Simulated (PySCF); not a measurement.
C4H7O3, charge +1, quintet, geometry from GFN2-xTB of the parent state (a higher spin typed on purpose: for a closed-shell molecule this is an excited state); PySCF with MP2/pcseg-1.

PySCF was given this input:
```python
from pyscf import gto, scf, mp

mol = gto.M(
    atom='''
C    -1.87835651   -1.28641499    0.36024945
C    -0.95615611   -0.51593640   -0.56191159
C    -0.98188754    1.01809439   -0.35995699
O     0.34620602    1.32344604    0.10224525
C     1.03439960    0.24559940    0.12518641
O     2.24915924    0.27205027    0.49933720
O     0.43760793   -0.82759717   -0.24533173
H    -1.72017047   -1.00944066    1.39988796
H    -2.90924684   -1.07483737    0.09099179
H    -1.70909448   -2.35424531    0.25145875
H    -1.10706064   -0.81422135   -1.60347219
H    -1.16175519    1.58689461   -1.27541426
H    -1.69051863    1.33529910    0.41016276
H     2.72606424   -0.58069637    0.49497583
''',
    basis='pcseg-1',
    charge=1,
    spin=4,
    verbose=5,
)

mf = scf.UHF(mol)
mf.kernel()

pt = mp.MP2(mf)
pt.kernel()
print('E(MP2) = %.10f' % pt.e_tot)
mf.analyze()
```

**Question.** Predict the main parts of the log of this PySCF run.

**Answer.** 
```
PySCF version 2.14.0

[INPUT] verbose = 5
[INPUT] max_memory = 4000
[INPUT] num. atoms = 14
[INPUT] num. electrons = 54
[INPUT] charge = 1
[INPUT] spin (= nelec alpha-beta = 2S) = 4
[INPUT] symmetry False subgroup None
[INPUT] Mole.unit = angstrom
[INPUT] Symbol           X                Y                Z      unit          X                Y                Z       unit  Magmom
[...]
[INPUT] ---------------- BASIS SET ----------------
[INPUT] l, kappa, [nprim/nctr], expnt,             c_1 c_2 ...
[INPUT] C
[...]
                                187.145           0.0449576    0    0
                                42.5126           0.197901    0    0
                                11.7393            0.5    0    0
                                3.50548           0.480364    0    0
                                5.39089              0 -0.070398    0
                                0.493341             0  0.5    0
                                0.149741             0    0    1
[...]
                                1.93658           0.224999    0
                                0.526296           0.5    0
                                0.136319             0    1
[...]
[INPUT] O
[...]
                                344.416           0.0437333    0    0
                                78.2538           0.194796    0    0
                                21.7195            0.5    0    0
                                6.55907           0.484614    0    0
                                10.4656              0 -0.0713343    0
                                0.964351             0  0.5    0
                                0.285127             0    0    1
[...]
                                3.68999           0.242689    0
                                0.992996           0.5    0
                                0.244924             0    1
[...]
[INPUT] H
[...]
                                1.86871           0.15915    0
                                0.418208           0.5    0
                                0.1061               0    1
[...]
nuclear repulsion = 333.504640510687
number of shells = 35
number of NR pGTOs = 224
number of NR cGTOs = 133
basis = pcseg-1
ecp = {}

******** <class 'pyscf.scf.uhf.UHF'> ********
method = UHF
initial guess = minao
damping factor = 0
level_shift factor = 0
DIIS = <class 'pyscf.scf.diis.CDIIS'>
diis_start_cycle = 1
diis_space = 8
diis_damp = 0
SCF conv_tol = 1e-09
SCF conv_tol_grad = None
SCF max_cycles = 50
direct_scf = True
direct_scf_tol = 1e-13
number electrons alpha = 29  beta = 25
Set gradient conv threshold to 3.16228e-05
E1 = -1178.782103162308  E2 = 463.24897589770507  Ecoul = 511.7574879751319  Exc = -48.508512077426815
init E= -382.028486753916
cond(S) = 1879.6882750731327

  alpha mo_energy =
[-20.75540191 -20.74212672 -20.73924602 -11.3178663  -11.30699157
 -11.29735767 -11.29082391  -2.02728518  -1.69398615  -1.61295916
  -1.38014557  -1.15560433  -0.94360516  -0.90415256  -0.77098277
  -0.71547489  -0.65120483  -0.60600001  -0.55139299  -0.54629065
  -0.52134102  -0.49276222  -0.48121958  -0.44439665  -0.40807869
  -0.34767951  -0.32209665   0.08524917   0.11133056   0.11899167
   0.14349283   0.16120803   0.17031954   0.19416815   0.20814726
   0.21479153   0.26369762   0.29249608   0.31692207   0.35134459
   0.4553449    0.49311668   0.51963029   0.52888438   0.57733293
   0.60278064   0.6345191    0.66294849   0.66671006   0.6821628
   0.71451546   0.74425859   0.77561838   0.78314498   0.79415982
   0.79519068   0.80660026   0.81887173   0.81991282   0.83891121
   0.84623572   0.90616136   1.00540671   1.02732953   1.08728736
   1.14491996   1.15910906   1.21240824   1.22282105   1.23932876
   1.31763236   1.39685465   1.46891294   1.55823631   1.57022538
   1.66172607   1.68186451   1.72848911   1.78767624   1.8368882
   1.91503514   1.95541121   1.97037337   1.9826427    2.01555581
   2.03046089   2.06377536   2.09755954   2.11475077   2.13076014
   2.14985517   2.17673777   2.20050523   2.21221516   2.22456195
   2.25420376   2.2762346    2.35036704   2.36806528   2.40317491
   2.43441505   2.45084451   2.51932934   2.54998516   2.6215932
   2.65298394   2.71236669   2.71843888   2.77897381   2.81709809
   2.83713873   2.85994871   2.91034166   2.96325628   2.99500951
   3.02143781   3.07685739   3.10685249   3.17639563   3.20020392
   3.2556351    3.26849475   3.31563541   3.3672757    3.40145414
   3.46275526   3.48345724   3.54506774   3.5762085    3.58186331
   3.61936315   3.78622936   4.030761  ]
  beta  mo_energy =
[-20.75540191 -20.74212672 -20.73924602 -11.3178663  -11.30699157
 -11.29735767 -11.29082391  -2.02728518  -1.69398615  -1.61295916
  -1.38014557  -1.15560433  -0.94360516  -0.90415256  -0.77098277
  -0.71547489  -0.65120483  -0.60600001  -0.55139299  -0.54629065
  -0.52134102  -0.49276222  -0.48121958  -0.44439665  -0.40807869
  -0.34767951  -0.32209665   0.08524917   0.11133056   0.11899167
   0.14349283   0.16120803   0.17031954   0.19416815   0.20814726
   0.21479153   0.26369762   0.29249608   0.31692207   0.35134459
   0.4553449    0.49311668   0.51963029   0.52888438   0.57733293
   0.60278064   0.6345191    0.66294849   0.66671006   0.6821628
   0.71451546   0.74425859   0.77561838   0.78314498   0.79415982
   0.79519068   0.80660026   0.81887173   0.81991282   0.83891121
   0.84623572   0.90616136   1.00540671   1.02732953   1.08728736
   1.14491996   1.15910906   1.21240824   1.22282105   1.23932876
   1.31763236   1.39685465   1.46891294   1.55823631   1.57022538
   1.66172607   1.68186451   1.72848911   1.78767624   1.8368882
   1.91503514   1.95541121   1.97037337   1.9826427    2.01555581
   2.03046089   2.06377536   2.09755954   2.11475077   2.13076014
   2.14985517   2.17673777   2.20050523   2.21221516   2.22456195
   2.25420376   2.2762346    2.35036704   2.36806528   2.40317491
   2.43441505   2.45084451   2.51932934   2.54998516   2.6215932
[...]
converged SCF energy = -379.222757601919  <S^2> = 6.0320829  2S+1 = 5.0128167
E(UMP2) = -380.277185295095  E_corr = -1.05442769317639
E(SCS-UMP2) = -380.242466438397  E_corr = -1.01970883647782
E(MP2) = -380.2771852951
Total Energy =                        -379.222757601919056
[...]
spin_pop of  0 C 3dx2-y2    0.00025
spin_pop of  1 C 1s       -0.00000
spin_pop of  1 C 2s        0.00999
spin_pop of  1 C 3s        0.00016
spin_pop of  1 C 2px       0.15225
spin_pop of  1 C 2py      -0.00133
spin_pop of  1 C 2pz       0.01875
spin_pop of  1 C 3px       0.02878
spin_pop of  1 C 3py       0.00060
spin_pop of  1 C 3pz       0.00134
spin_pop of  1 C 3dxy      0.00113
spin_pop of  1 C 3dyz      0.00016
spin_pop of  1 C 3dz^2     0.00031
spin_pop of  1 C 3dxz      0.00062
spin_pop of  1 C 3dx2-y2    0.00008
spin_pop of  2 C 1s       -0.00000
spin_pop of  2 C 2s        0.00719
spin_pop of  2 C 3s        0.00025
spin_pop of  2 C 2px       0.17931
spin_pop of  2 C 2py       0.00358
spin_pop of  2 C 2pz       0.02493
spin_pop of  2 C 3px       0.03865
spin_pop of  2 C 3py       0.00161
spin_pop of  2 C 3pz       0.00543
spin_pop of  2 C 3dxy      0.00055
spin_pop of  2 C 3dyz      0.00015
spin_pop of  2 C 3dz^2     0.00035
spin_pop of  2 C 3dxz      0.00088
spin_pop of  2 C 3dx2-y2    0.00068
spin_pop of  3 O 1s       -0.00000
spin_pop of  3 O 2s        0.07948
spin_pop of  3 O 3s        0.00119
spin_pop of  3 O 2px       0.09820
spin_pop of  3 O 2py       0.03050
spin_pop of  3 O 2pz       0.73643
spin_pop of  3 O 3px       0.00119
spin_pop of  3 O 3py       0.00060
spin_pop of  3 O 3pz       0.00216
spin_pop of  3 O 3dxy      0.00001
spin_pop of  3 O 3dyz      0.00088
spin_pop of  3 O 3dz^2    -0.00039
spin_pop of  3 O 3dxz      0.00002
spin_pop of  3 O 3dx2-y2    0.00030
spin_pop of  4 C 1s       -0.00001
spin_pop of  4 C 2s        0.07419
spin_pop of  4 C 3s        0.02115
spin_pop of  4 C 2px       0.02486
spin_pop of  4 C 2py      -0.00240
spin_pop of  4 C 2pz       0.45882
spin_pop of  4 C 3px       0.00092
spin_pop of  4 C 3py      -0.00053
spin_pop of  4 C 3pz       0.01031
spin_pop of  4 C 3dxy     -0.00014
spin_pop of  4 C 3dyz      0.00083
spin_pop of  4 C 3dz^2     0.00061
spin_pop of  4 C 3dxz      0.00118
spin_pop of  4 C 3dx2-y2    0.00010
spin_pop of  5 O 1s       -0.00000
spin_pop of  5 O 2s        0.06599
spin_pop of  5 O 3s        0.00156
spin_pop of  5 O 2px       0.06065
spin_pop of  5 O 2py       0.04079
spin_pop of  5 O 2pz       0.61488
spin_pop of  5 O 3px       0.00052
spin_pop of  5 O 3py       0.00118
spin_pop of  5 O 3pz       0.00196
spin_pop of  5 O 3dxy     -0.00000
spin_pop of  5 O 3dyz      0.00036
spin_pop of  5 O 3dz^2    -0.00034
spin_pop of  5 O 3dxz      0.00016
spin_pop of  5 O 3dx2-y2    0.00010
spin_pop of  6 O 1s       -0.00000
spin_pop of  6 O 2s        0.06858
spin_pop of  6 O 3s        0.00065
spin_pop of  6 O 2px       0.09509
spin_pop of  6 O 2py       0.02717
spin_pop of  6 O 2pz       0.73372
spin_pop of  6 O 3px       0.00242
spin_pop of  6 O 3py       0.00038
spin_pop of  6 O 3pz       0.00173
spin_pop of  6 O 3dxy      0.00019
spin_pop of  6 O 3dyz      0.00064
spin_pop of  6 O 3dz^2    -0.00018
spin_pop of  6 O 3dxz     -0.00010
spin_pop of  6 O 3dx2-y2    0.00024
spin_pop of  7 H 1s       -0.00169
spin_pop of  7 H 2s        0.00282
spin_pop of  7 H 2px       0.00000
spin_pop of  7 H 2py       0.00024
spin_pop of  7 H 2pz       0.00001
spin_pop of  8 H 1s        0.01122
spin_pop of  8 H 2s        0.00088
spin_pop of  8 H 2px       0.00000
spin_pop of  8 H 2py       0.00016
spin_pop of  8 H 2pz       0.00005
spin_pop of  9 H 1s        0.00032
spin_pop of  9 H 2s        0.00001
spin_pop of  9 H 2px       0.00001
spin_pop of  9 H 2py      -0.00001
spin_pop of  9 H 2pz       0.00019
spin_pop of  10 H 1s        0.02931
spin_pop of  10 H 2s        0.00327
spin_pop of  10 H 2px       0.00076
spin_pop of  10 H 2py       0.00011
spin_pop of  10 H 2pz       0.00010
spin_pop of  11 H 1s        0.03681
spin_pop of  11 H 2s        0.00286
spin_pop of  11 H 2px       0.00089
spin_pop of  11 H 2py       0.00014
spin_pop of  11 H 2pz       0.00012
spin_pop of  12 H 1s        0.03346
spin_pop of  12 H 2s        0.00272
spin_pop of  12 H 2px       0.00085
spin_pop of  12 H 2py       0.00009
spin_pop of  12 H 2pz       0.00014
spin_pop of  13 H 1s        0.07358
spin_pop of  13 H 2s        0.03602
spin_pop of  13 H 2px      -0.00009
spin_pop of  13 H 2py      -0.00027
spin_pop of  13 H 2pz       0.00038
 ** Mulliken Spin Density (per atom)  **
spin density of  0 C =      0.02932
spin density of  1 C =      0.21285
spin density of  2 C =      0.26357
spin density of  3 O =      0.95057
spin density of  4 C =      0.58990
spin density of  5 O =      0.78781
spin density of  6 O =      0.93052
spin density of  7 H =      0.00137
spin density of  8 H =      0.01231
spin density of  9 H =      0.00052
spin density of  10 H =      0.03354
spin density of  11 H =      0.04082
spin density of  12 H =      0.03726
spin density of  13 H =      0.10962
 ** Mulliken pop alpha/beta on meta-lowdin orthogonal AOs **
 ** Mulliken pop       alpha | beta **
In total            29.00000 | 25.00000
 ** Mulliken atomic charges   ( Nelec_alpha | Nelec_beta ) **
charge of  0C =     -0.23602  (     3.13267      3.10335 )
charge of  1C =      0.01936  (     3.09675      2.88390 )
charge of  2C =     -0.12995  (     3.19676      2.93319 )
charge of  3O =      0.05155  (     4.44951      3.49894 )
charge of  4C =      0.23328  (     3.17831      2.58841 )
charge of  5O =     -0.06289  (     4.42535      3.63754 )
charge of  6O =      0.01446  (     4.45803      3.52751 )
charge of  7H =      0.10210  (     0.44964      0.44826 )
charge of  8H =      0.13004  (     0.44113      0.42882 )
charge of  9H =      0.11759  (     0.44147      0.44094 )
charge of  10H =      0.14408  (     0.44473      0.41119 )
charge of  11H =      0.15800  (     0.44141      0.40059 )
charge of  12H =      0.15281  (     0.44222      0.40496 )
charge of  13H =      0.30559  (     0.40201      0.29240 )

WARN: System has nonzero charge 1; the dipole moment is origin-dependent.
Location of origin: [0. 0. 0.]

Dipole moment(X, Y, Z, Debye):  0.41594, -0.77125, -0.35591
```
